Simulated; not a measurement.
C2H7GaOS, SMILES `C[O][Ga]([CH3])[SH]`, relaxed with RKS PBE-D4/def2-SVP from a rough embedded geometry. The force threshold is 0.03 eV/Å; the program also tests the step.

The species carries charge 0 and has multiplicity 1.

Start:

```xyz
12

C    -0.414   -0.440   -1.757
O    -1.468    0.078   -1.109
Ga   -0.829    0.155    0.851
C     0.699   -0.423    1.726
S    -0.622    2.084    1.073
H    -0.623   -0.505   -2.891
H     0.500    0.244   -1.664
H    -0.098   -1.445   -1.388
H     1.500   -0.437    0.920
H     1.085   -0.515    2.683
H    -0.079   -1.189    1.452
H     0.349    2.392    0.104
```

Q: By how much does the energy fall, and how many steps does the optimiser take? (Best estimate.)

A: the program gave: 536.51 kJ/mol, in 20 steps, 1 of them rejected.

Q: Which bonds change most? (Best estimate.)

A: the program gave: Ga3–S5 from 1.953 to 2.215 Å; O2–Ga3 from 2.063 to 1.810 Å; Ga3–C4 from 1.853 to 1.967 Å; C4–H10 from 1.036 to 1.106 Å.

Q: Give the relaxed structure. (Best estimate.)

A: The calculation gave: 
```xyz
12

C    -0.234   -0.515   -1.914
O    -0.452    0.631   -1.125
Ga   -0.095    0.710    0.648
C     0.604   -0.818    1.671
S    -0.569    2.731    1.420
H    -1.172   -0.805   -2.445
H     0.539   -0.318   -2.694
H     0.105   -1.411   -1.336
H     1.643   -1.039    1.355
H     0.600   -0.590    2.754
H    -0.014   -1.720    1.488
H    -0.956    3.144    0.179
```
